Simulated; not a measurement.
Relaxation of a periodic cell of 63 atoms, GaSi62 (host Si, host structure diamond, dopant Ga, one Si atom removed), to a largest force component of 0.03 eV/Å in at most 60 steps.

Method: DFT PBEsol, scalar-relativistic, plane waves, PAW. Settings: PAW set soft_1, cutoff 420 eV, k mesh 1x1x1, gaussian smearing 0.02 eV, spin collinear.

```xyz
63
Lattice="10.8600 0.0000 0.0000 0.0000 10.8600 0.0000 0.0000 0.0000 10.8600" Properties=species:S:1:pos:R:3:forces:R:3
Si 5.407 0.056 -0.035 0.09 -1.02 0.28
Si 6.776 1.346 1.342 0.26 -0.06 0.46
Si 8.119 2.710 0.014 -0.19 0.04 -0.16
Si 9.449 4.017 1.385 1.10 0.26 -0.48
Si 8.148 -0.017 2.755 0.00 -0.05 -0.55
Si 9.538 1.402 4.042 -0.25 -0.70 0.64
Si -0.009 0.072 0.018 -0.12 -0.96 -0.53
Si 1.366 1.377 1.338 -0.20 -0.35 0.58
Si 2.637 2.706 -0.006 1.28 0.64 -0.21
Si 4.103 4.110 1.393 -0.84 -1.04 -0.39
Si 5.406 5.351 0.009 0.49 1.18 -0.39
Si 6.805 6.756 1.375 -0.18 -0.05 -0.15
Si 8.153 8.128 0.000 -0.53 -0.14 -0.10
Si 9.506 9.464 1.329 0.05 0.93 0.26
Si 2.669 -0.017 2.738 0.52 0.29 -0.59
Si 4.065 1.313 4.070 -0.22 0.38 0.10
Si 5.434 2.742 2.740 -0.58 -0.82 -0.49
Si 6.783 3.982 4.058 0.67 1.19 0.37
Si 8.196 5.387 2.717 -0.88 0.31 0.46
Si 9.482 6.779 4.114 0.14 0.03 -0.35
Si 5.431 0.023 5.450 0.59 -0.33 -0.26
Si 6.765 1.376 6.764 0.69 -0.17 0.19
Si 8.157 2.732 5.434 -0.10 -0.40 -0.04
Si 9.486 4.042 6.804 0.30 0.21 -0.23
Si 8.145 0.028 8.193 -0.23 -0.30 -0.89
Si 9.480 1.416 9.490 0.05 -0.58 0.83
Si 0.034 5.430 0.024 -0.38 -0.36 0.31
Si 1.332 6.802 1.425 0.41 -0.41 -0.77
Si 2.677 8.150 -0.008 0.50 -0.16 0.39
Si 4.068 9.525 1.365 -0.04 -0.05 -0.34
Si 0.017 2.704 2.712 0.16 0.34 -0.26
Si 1.438 4.028 4.034 -0.97 0.68 0.28
Si 2.726 5.431 2.678 0.12 0.26 0.51
Si 4.067 6.779 4.094 0.04 0.03 -0.17
Si 5.444 8.175 2.707 -0.18 -0.43 0.07
Si 6.771 9.493 4.103 -0.14 0.63 -0.35
Si 0.003 -0.029 5.432 -0.07 0.22 -0.03
Si 1.354 1.359 6.806 0.06 -0.47 -0.54
Si 2.693 2.699 5.427 0.52 -0.15 0.20
Si 4.072 4.083 6.771 0.06 -0.70 0.01
Si 5.423 5.390 5.444 0.23 0.49 -0.25
Si 6.774 6.799 6.793 0.15 -0.35 0.28
Si 8.089 8.176 5.421 0.31 -0.24 0.61
Si 9.504 9.468 6.810 -0.18 0.37 0.01
Si 2.707 0.011 8.159 -0.13 -0.50 0.42
Si 4.069 1.324 9.481 -0.37 0.95 0.05
Si 5.447 2.706 8.119 -0.40 0.25 0.21
Si 6.789 4.064 9.507 0.02 -0.11 -0.14
Si 8.203 5.420 8.195 -0.79 0.42 -0.23
Si 9.534 6.775 9.553 0.19 0.10 -0.28
Si 0.011 8.158 2.693 -0.49 0.00 0.72
Si 1.381 9.499 4.061 -0.41 -0.20 0.52
Si -0.034 5.426 5.453 0.90 -0.07 0.02
Si 1.391 6.877 6.792 -0.86 -1.67 0.30
Si 2.674 8.110 5.465 0.94 0.32 -0.84
Ga 4.089 9.507 6.779 -0.18 -0.13 0.09
Si -0.038 2.641 8.126 0.32 1.03 0.07
Si 1.338 4.088 9.459 -0.12 -0.33 0.17
Si 2.729 5.397 8.101 -0.36 0.66 -0.04
Si 4.029 6.751 9.502 0.28 -0.10 0.27
Si 6.813 9.511 9.510 -0.27 0.00 0.13
Si 0.024 8.139 8.164 -0.53 -0.13 -0.04
Si 1.359 9.446 9.497 -0.24 1.32 0.26
```

Question: Where does it end, and by what steps?

Answer: The run converged. The force dipped under the threshold on the way, but the program's further checks kept it going. Limits of this set-up: coarse k mesh, PAW files made for another functional, a typed lattice constant that wasn't relaxed here. After 6 steps the energy has fallen by 1.249 eV; Si61 moved furthest, 0.14 Å.

```
step  energy less start (eV)  largest force component (eV/Å)  accepted
   0                  0.0000                           1.669       yes
   1                 -1.1496                           0.379       yes
   2                 -1.1999                           0.371       yes
   3                 -1.2457                           0.048       yes
   4                 -1.2480                           0.021       yes
   5                 -1.2488                           0.010       yes
   6                 -1.2490                           0.006       yes
```

```xyz
63
Lattice="10.8600 0.0000 0.0000 0.0000 10.8600 0.0000 0.0000 0.0000 10.8600" Properties=species:S:1:pos:R:3
Si 5.425 -0.038 -0.029
Si 6.795 1.348 1.346
Si 8.127 2.733 0.001
Si 9.513 4.065 1.364
Si 8.159 -0.006 2.687
Si 9.504 1.341 4.088
Si 0.001 -0.007 0.022
Si 1.366 1.353 1.378
Si 2.710 2.730 0.026
Si 4.091 4.070 1.359
Si 5.426 5.451 -0.022
Si 6.777 6.798 1.346
Si 8.098 8.158 -0.037
Si 9.509 9.490 1.349
Si 2.721 -0.021 2.724
Si 4.077 1.315 4.114
Si 5.414 2.696 2.732
Si 6.795 4.083 4.080
Si 8.127 5.427 2.696
Si 9.480 6.750 4.095
Si 5.532 -0.008 5.436
Si 6.815 1.391 6.788
Si 8.158 2.742 5.434
Si 9.509 4.080 6.798
Si 8.124 -0.018 8.122
Si 9.480 1.333 9.538
Si -0.002 5.427 0.002
Si 1.360 6.774 1.360
Si 2.708 8.158 0.001
Si 4.083 9.493 1.359
Si -0.006 2.701 2.727
Si 1.367 4.051 4.075
Si 2.711 5.402 2.698
Si 4.065 6.753 4.065
Si 5.422 8.136 2.720
Si 6.816 9.500 4.037
Si 0.022 -0.011 5.439
Si 1.377 1.338 6.808
Si 2.721 2.705 5.449
Si 4.083 4.070 6.796
Si 5.425 5.457 5.466
Si 6.727 6.878 6.837
Si 8.124 8.167 5.446
Si 9.516 9.502 6.787
Si 2.716 -0.014 8.215
Si 4.065 1.363 9.536
Si 5.422 2.708 8.153
Si 6.777 4.083 9.490
Si 8.098 5.466 8.130
Si 9.484 6.780 9.509
Si -0.016 8.121 2.731
Si 1.377 9.481 4.091
Si 0.001 5.406 5.435
Si 1.338 6.771 6.792
Si 2.717 8.073 5.442
Ga 4.098 9.510 6.779
Si -0.017 2.697 8.167
Si 1.360 4.068 9.514
Si 2.709 5.428 8.131
Si 4.067 6.807 9.482
Si 6.727 9.452 9.412
Si -0.012 8.137 8.152
Si 1.337 9.497 9.518
```

Whether the end is a true minimum wasn't checked by a vibrational analysis.

The run took 84 s on 4 threads of Arm Neoverse V2, on a shared host, peak memory 1.7 GiB.
